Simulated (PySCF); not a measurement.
Computed structure and properties of Ra(NCS)2

System: Ra(NCS)2 (singlet); start: template (D∞h). Method: PySCF 2.14.0, RKS B3LYP, Ra CRENBL with ECP78, N def2-SVP, C def2-SVP, S def2-SVP; non-relativistic Hamiltonian with scalar-relativistic core potentials where named; density fitting; no spin-orbit coupling.

Input of the relaxation:

```python
mol = gto.M(atom='''
Ra     0.00000     0.00000     0.00000
N      0.00000     0.00000     2.68770
C      0.00000     0.00000     3.87770
S      0.00000     0.00000     5.48770
N      0.00000     0.00000    -2.68770
C      0.00000     0.00000    -3.87770
S      0.00000     0.00000    -5.48770''',
    basis={'Ra': 'CRENBL', 'N': 'def2-SVP', 'C': 'def2-SVP', 'S': 'def2-SVP'},
    ecp={'Ra': 'CRENBL'},
    charge=0, spin=0)
mf = dft.RKS(mol, xc='B3LYP')
mf.grids.atom_grid = (50, 194)
mf = mf.density_fit()  # fitting sets: Ra AutoAux, N def2-universal-JKFIT, C def2-universal-JKFIT, S def2-universal-JKFIT
mf.conv_tol = 1e-08; mf.max_cycle = 55
mf.kernel(dm0)  # dm0: converged density of the start geometry
# quasi-Newton relaxation in Cartesian coordinates to a largest gradient under 0.00045 Eh/bohr, steps kept in the point group
```

Run from Python with OMP_NUM_THREADS=4; the lines above give its settings. Where DIIS fails, smearing, a level shift and second-order steps follow.
It took 20 s on 4 threads of Intel(R) Xeon(R) 6975P-C (Granite Rapids), on a shared host, from the converged density of the start.

Course of the relaxation:

| step | energy above end (eV) | largest force component within the symmetry (eV/Å) |
| --- | --- | --- |
| 0 | 0.0334 | 1.253 |
| 1 | 0.0148 | 0.669 |
| 2 | 0.0035 | 0.241 |
| 3 | 0.0000 | 0.026 |
| 4 | 0.0000 | 0.002 |

Relaxed geometry (D∞h):

```xyz
7

Ra    0.0000    0.0000    0.0000
N     0.0000    0.0000    2.6306
C     0.0000    0.0000    3.8299
S     0.0000    0.0000    5.4361
N     0.0000    0.0000   -2.6306
C     0.0000    0.0000   -3.8299
S     0.0000    0.0000   -5.4361
```

```json
{"contact": "Ra1–N2 (NCS)", "Å": "2.631"}
{"contact": "Ra1–N5 (NCS)", "Å": "2.631"}
```

On the finer grid (75, 302):

| Property | Result |
| --- | --- |
| HOMO | -5.67 eV |
| LUMO | -2.86 eV |
| Dipole about the centre of mass | 0.00 D |
| Set of Mulliken populations of Ra1 outside the core potential | s 2.09, p 6.15, d 0.40 |
| D3(BJ) dispersion energy (not in the energies) | -0.373 eV |

```tsv
atom	Mulliken (e)	Löwdin (e)	spin (e)
Ra1	1.35	1.18	0.00
N2	-0.36	-0.37	0.00
C3	-0.06	-0.15	0.00
S4	-0.26	-0.06	0.00
N5	-0.36	-0.37	0.00
C6	-0.06	-0.15	0.00
S7	-0.26	-0.06	0.00
```

On the grid (50, 194), as all that follows. Harmonic modes: 2 unstable but soft, so probably a saddle point, though modes this soft are near the noise (counted below −25 cm⁻¹); lowest -33 cm⁻¹ (negative: unstable), highest 2091 cm⁻¹, zero-point energy 0.531 eV.

Taking off one NCS (charge -1, singlet; the rest: singlet) in vacuum, both parts rigid, costs 6.06 eV; the small basis without counterpoise inflates it. Most of it is the attraction of opposite charges; other ways to part are cheaper, and one spin state was tried for the rest.

Rigid scan of NCS along the line from its metal:

```csv
distance to N2 (Å),energy (eV)
2.33,0.476
2.43,0.187
2.53,0.041
2.63,0.000
2.73,0.033
2.83,0.117
3.03,0.377
3.33,0.848
3.73,1.453
```

One start shape was tried, so this needn't be the lowest isomer.
